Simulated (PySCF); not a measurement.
Run record: geometry optimisation, `C[Se]C1=CC=CC1=C1C=C1`.

Computed with PBE0-D3(BJ)/def2-SVP geometry optimisation, gas phase (PySCF 2.14.0). Start geometry: GFN2-xTB. The input is one job of a driver script: a line of settings, then coordinates in Å.

Input:
```
{"job": {"xc": "PBE0", "basis": "def2-SVP", "d3": "d3bj", "grid": 2, "kind": "geom"}, "charge": 0, "multiplicity": 1}
C      3.206855    -0.569979     0.226923
Se     1.428103    -1.359485     0.290669
C      0.399090     0.205523     0.004544
C      0.810987     1.488745    -0.160639
C     -0.348103     2.314862    -0.350788
C     -1.463973     1.551378    -0.304525
C     -1.056992     0.181762    -0.076742
C     -1.826938    -0.900049     0.040923
C     -1.991871    -2.316097     0.248741
C     -3.088986    -1.585264     0.070687
H      3.301073     0.162394     1.024776
H      3.922593    -1.375384     0.369817
H      3.353304    -0.104160    -0.744531
H      1.820092     1.857796    -0.155980
H     -0.303716     3.378439    -0.504849
H     -2.484218     1.867900    -0.411985
H     -1.537676    -3.261413     0.422401
H     -4.148384    -1.530653    -0.001101
```

Output:
```
step   0  E = -2747.95948452  max force = 0.032123
step   1  E = -2747.96260030  max force = 0.002922
step   2  E = -2747.96264221  max force = 0.001368
step   3  E = -2747.96264465  max force = 0.001744
step   4  E = -2747.96265524  max force = 0.001017
step   5  E = -2747.96265509  max force = 0.000809
step   6  E = -2747.96266020  max force = 0.000490
step   7  E = -2747.96266155  max force = 0.000408
optimisation converged
```

Energies in Eh; «max force» is the largest Cartesian gradient component in Eh/bohr.

Q: Give the first gradient maximum in eV/Å.

A: With 1 Eh/bohr = 51.422 eV/Å, 1.652 eV/Å.

Q: How much energy does the optimisation release, in kJ/mol?

A: E(step 0) − E(last step) = 0.003177 Eh, which is 8.3 kJ/mol.

Main results: final energy -2747.96266 Eh after 7 steps; dipole 3.49 D.

Time: 3.3 min wall; peak memory 1.0 GiB. Hardware: one thread of an Arm Neoverse V1, no GPU, shared host.
Labels such as C1 count atoms from 1, the log's own numbers from 0.
